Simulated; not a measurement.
Question: The mean radii <r> (bohr) of the occupied orbitals of an atom or ion are listed with their occupations. Method: scalar-relativistic Kohn-Sham, r2SCAN, spin-polarised, spherical densities, finite nucleus; meta-GGA in the generalised Kohn-Sham scheme; Fermi nuclear charge, rms radius of each element as measured or else 0.836 A^(1/3) + 0.57 fm; computed with a radial shooting solver on a logarithmic mesh with Libxc functionals.

orbital  occ.       <r>
1s up       1  0.009298
1s down     1  0.009298
2s up       1   0.03909
2s down     1   0.03909
2p up       3   0.04012
2p down     3   0.04012
3s up       1    0.1025
3s down     1    0.1025
3p up       3    0.1131
3p down     3    0.1131
3d up       5    0.1048
3d down     5    0.1048
4s up       1    0.2185
4s down     1    0.2185
4p up       3    0.2475
4p down     3    0.2475
4d up       5    0.2561
4d down     5    0.2560
4f up       7    0.2425
4f down     7    0.2425
5s up       1    0.4306
5s down     1    0.4306
5p up       3    0.5009
5p down     3    0.5009
5d up       5    0.5623
5d down     5    0.5623
6s up       1    0.8646
6s down     1    0.8649
5f up       7    0.6557
5f down     7    0.6556
6p up       3     1.080
6p down     3     1.077
6d up       5     1.470
6d down     5     1.442
7s up       1     2.053
7p up       3     3.045
7p down     1     3.322

Name the element and its charge. Open shells, if any, are filled with parallel spins first.

Answer: Z = 115, moscovium, charge 0: Mc in [Rn] 5f14 6d10 7s1 7p4. The 1s radius gives Z: for a bare nucleus <r> = (2 gamma + 1)/(2Z) with gamma = sqrt(1 - (Z/c)^2), 0.009077 bohr for Z = 115, and screening makes it slightly larger (0.009298 here). The occupations add up to 115, and the charge is Z minus that.

Run time: the calculation behind this needed 0.25 s of wall time on one thread (processor not recorded).
